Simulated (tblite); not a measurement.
Input of a run (GFN2-xTB geometry optimisation, gas phase (tblite 0.8.0)), started from a force field or distance geometry:
```
{"job": {"kind": "relax", "xc": "GFN2-xTB", "basis": "xTB"}, "charge": 0, "multiplicity": 1}
C     -2.992800     1.713700     0.032600
O     -1.861100     1.336700     0.694800
C     -1.051700     0.425000    -0.032200
C     -0.420100    -0.635500     0.826200
C     -0.099400    -1.984600     0.187800
O     -1.251100    -2.593600    -0.322100
Si     0.745800     0.714700     0.263700
S      2.231800     0.183800    -1.144900
C      3.842300     0.468800    -0.328000
H     -3.633700     0.828600    -0.185300
H     -3.565600     2.392500     0.731800
H     -2.797400     2.289500    -0.868800
H     -1.409500     0.120800    -1.030900
H     -0.663900    -0.673800     1.896900
H      0.629400    -1.880000    -0.631700
H      0.320700    -2.639700     0.965800
H     -1.492200    -3.321800     0.270600
H      1.131500     1.676700     1.304800
H      4.154700     1.475300    -0.652200
H      4.538500    -0.327000    -0.592300
H      3.634900     0.446700     0.767600
```

Output (eV, eV/Å):
```
step      E/eV     max force
  0    -812.37133    2.047
  1    -812.54759    0.874
  2    -812.59896    0.517
  3    -812.65454    0.465
  4    -812.67794    0.302
  5    -812.69340    0.225
  6    -812.70273    0.199
  7    -812.71079    0.249
  8    -812.71774    0.199
  9    -812.72483    0.205
 10    -812.73260    0.239
 11    -812.74192    0.260
 12    -812.75236    0.260
 13    -812.76283    0.267
 14    -812.77248    0.238
 15    -812.78155    0.218
 16    -812.79052    0.239
 17    -812.79933    0.232
 18    -812.80753    0.244
 19    -812.81573    0.193
 20    -812.82497    0.222
 21    -812.83584    0.252
 22    -812.84444    0.552
 23    -812.84987    0.588
 24    -812.86312    0.240
 25    -812.87353    0.233
 26    -812.88543    0.412
 27    -812.89550    0.275
 28    -812.90241    0.492
 29    -812.90735    0.164
 30    -812.91058    0.105
 31    -812.91467    0.192
 32    -812.91664    0.157
 33    -812.91937    0.099
 34    -812.92115    0.102
 35    -812.92290    0.090
 36    -812.92414    0.072
 37    -812.92505    0.069
 38    -812.92590    0.100
 39    -812.92683    0.096
 40    -812.92837    0.081
 41    -812.92930    0.073
 42    -812.93036    0.072
 43    -812.93122    0.072
 44    -812.93235    0.105
 45    -812.93401    0.137
 46    -812.93647    0.151
 47    -812.93946    0.130
 48    -812.94256    0.120
 49    -812.94577    0.152
 50    -812.94971    0.172
 51    -812.95370    0.138
 52    -812.95729    0.124
 53    -812.96015    0.128
 54    -812.96062    0.202
 55    -812.96409    0.128
 56    -812.96627    0.106
 57    -812.97422    0.183
 58    -812.97610    0.102
 59    -812.97799    0.082
 60    -812.98136    0.115
 61    -812.98288    0.110
 62    -812.98491    0.136
 63    -812.98824    0.152
 64    -812.99097    0.141
 65    -812.99529    0.170
 66    -813.00005    0.187
 67    -813.00507    0.182
 68    -813.00876    0.178
 69    -813.00846    0.279
 70    -813.01458    0.164
 71    -813.01703    0.115
 72    -813.02115    0.143
 73    -813.02301    0.151
 74    -813.02530    0.093
 75    -813.02657    0.072
 76    -813.02756    0.081
 77    -813.02863    0.078
 78    -813.03046    0.091
 79    -813.03192    0.096
 80    -813.03329    0.066
 81    -813.03410    0.063
 82    -813.03472    0.064
 83    -813.03536    0.058
 84    -813.03606    0.053
 85    -813.03673    0.055
 86    -813.03733    0.063
 87    -813.03787    0.064
 88    -813.03836    0.054
 89    -813.03884    0.049
 90    -813.03935    0.064
 91    -813.03994    0.062
 92    -813.04061    0.063
 93    -813.04130    0.067
 94    -813.04187    0.054
 95    -813.04241    0.057
 96    -813.04291    0.052
 97    -813.04337    0.049
 98    -813.04377    0.042
 99    -813.04424    0.049
100    -813.04485    0.054
101    -813.04566    0.070
102    -813.04641    0.074
103    -813.04700    0.074
104    -813.04757    0.060
105    -813.04829    0.059
106    -813.04919    0.077
107    -813.04971    0.060
108    -813.05010    0.042
109    -813.05037    0.048
110    -813.05076    0.056
111    -813.05129    0.047
112    -813.05214    0.048
113    -813.05258    0.052
114    -813.05335    0.056
115    -813.05409    0.068
116    -813.05491    0.067
117    -813.05547    0.076
118    -813.05612    0.047
119    -813.05659    0.032
120    -813.05697    0.031
121    -813.05720    0.041
122    -813.05737    0.041
123    -813.05751    0.035
124    -813.05767    0.030
125    -813.05785    0.031
126    -813.05804    0.031
127    -813.05816    0.023
128    -813.05823    0.016
129    -813.05828    0.015
130    -813.05834    0.013
131    -813.05840    0.017
132    -813.05846    0.020
133    -813.05853    0.019
134    -813.05859    0.018
135    -813.05865    0.018
136    -813.05872    0.021
137    -813.05881    0.025
138    -813.05893    0.027
139    -813.05906    0.024
140    -813.05916    0.022
141    -813.05923    0.018
142    -813.05929    0.016
143    -813.05935    0.021
144    -813.05940    0.015
145    -813.05944    0.010
```

Q: Summarise the run.

A: The energy falls by 66.4 kJ/mol over 145 L-BFGS steps, the largest force on an atom goes from 2.05 to 0.010 eV/Å, and the atoms move by 0.650 Å rms after alignment. The bond that changes most is C3–Si7 (sp3 carbon bound to oxygen to SiH silicon), which lengthens by 0.045 Å. Bonds longer at the end by more than 0.005 Å: 7 of 21; shorter: 12. Among the angles that change most is C5–C4–Si7, from 112.4° to 123.8°. Among the dihedrals that turn most is C1–O2–C3–H13, from 0° to -64°. The energy rose by more than 1e-5 eV at step 69. The first step brought 26 % of the lowering.

Q: What are the final bond lengths?

A: C1–O2 1.404 Å, O2–C3 1.394 Å, C3–C4 1.532 Å, C4–C5 1.514 Å, C5–O6 1.409 Å, C4–Si7 1.894 Å, Si7–S8 2.129 Å, S8–C9 1.823 Å, C3–Si7 1.890 Å, C1–H10 1.096 Å, C1–H11 1.088 Å, C1–H12 1.098 Å, C3–H13 1.090 Å, C4–H14 1.086 Å, C5–H15 1.093 Å, C5–H16 1.102 Å, O6–H17 0.964 Å, Si7–H18 1.449 Å, C9–H19 1.085 Å, C9–H20 1.085 Å, C9–H21 1.085 Å. Numbering counts from 1 in the input's order; the species is `[C@@H]1(CO)[C@H]([Si@@H]1SC)OC`.

Its GFN2-xTB frequencies are all real (lowest 29 cm⁻¹). The numbers are those of one conformer.

The numbers are calculated, not measured.

Wall times with 21 atoms in the input: GFN2-xTB harmonic vibrations run, 2.2 s; GFN2-xTB geometry optimisation, 4.7 s. They ran on one thread of Intel Xeon at 2.5 GHz. Each time covers all that its run computed. The hosts were shared with other jobs, which can slow a run.
